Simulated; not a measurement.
Results at the PBE0-D4/def2-TZVP geometry: HOMO energy (PBE/def2-TZVPP) -6.07 eV; LUMO energy (ωB97M-V/def2-TZVPP) -0.25 eV; LUMO energy (PBE0/def2-TZVPP) -1.86 eV.

**Question.** Which molecule gave them?
A. `F[BH][AlH2]`
B. `[OH][GeH]([SH])[SeH]`
C. `[CH3][Al]([NH2])[C](=N)F`
D. `[OH][GeH2][C]1=CN1`

**Answer.** A. The others give `[OH][GeH2][C]1=CN1`: -4.92, 1.10, -0.90; `[CH3][Al]([NH2])[C](=N)F`: -6.17, 0.85, -1.03; `[OH][GeH]([SH])[SeH]`: -6.17, 1.14, -0.77.

Wall times of runs on species here: PBE0-D4/def2-TZVP vibrational analysis (3 runs), 33 s to 3.3 min each. They ran on 2 to 4 threads of Arm Neoverse V1 or Arm Neoverse V2 (where recorded). Some shared hosts; development build.
